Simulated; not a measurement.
`C=[N][GeH]([F])[Cl]` + `[SiH3]N[SiH3]` → `[F][GeH]([Cl])[N]([SiH3])[SiH3]` + `C=N`  (ligand exchange at a Ge–N bond)

Gas-phase electronic energies from the program, PBE0-D4/def2-TZVP geometries. CCSD(T)/CBS adds triple-zeta CCSD(T) − MP2 to the extrapolated MP2 energy (def2 sets, frozen cores). This one scheme is used for every species. DFT in def2-TZVPP. For Ge outer-core shells are correlated without core-valence functions, which leaves a few kJ/mol of doubt a bond. Scalar relativity is left out up to krypton. One conformer a species, not always the lowest.

```
                          species  CAM-B3LYP energy (Eh)
            `C=[N][GeH]([F])[Cl]`            -2731.94069
                  `[SiH3]N[SiH3]`             -638.01223
`[F][GeH]([Cl])[N]([SiH3])[SiH3]`            -3275.33590
                            `C=N`              -94.62007
```

Question: Work out ΔE.

Answer: ΔE = (-3275.33590) + (-94.62007) − (-2731.94069) − (-638.01223) = -0.00305 Eh = -0.08 eV. CCSD(T)/CBS gives -0.23 eV.

Largest T1 diagnostic among the species: 0.012.

From BLYP to BHLYP (50 % exact exchange), in def2-TZVPP and without D4, ΔE moves by −0.09 eV. Leaving LDA and LC-ωPBE aside and taking each functional with its dispersion term where it has one, the values, not all of them listed here, spread over 0.09 eV, from BHLYP-D4 to B2PLYP. LDA lies −0.04 eV from PBE without D4.

Wall-clock times of runs on species here: PBE0-D4/def2-TZVP vibrational analysis (4 runs), 11 s to 5.3 min each. They ran on 2 to 4 threads of AMD EPYC 7R13 or Intel Xeon 6975P-C (where recorded), plus one NVIDIA H100 GPU for one of the runs. Some shared hosts and GPUs; development build.
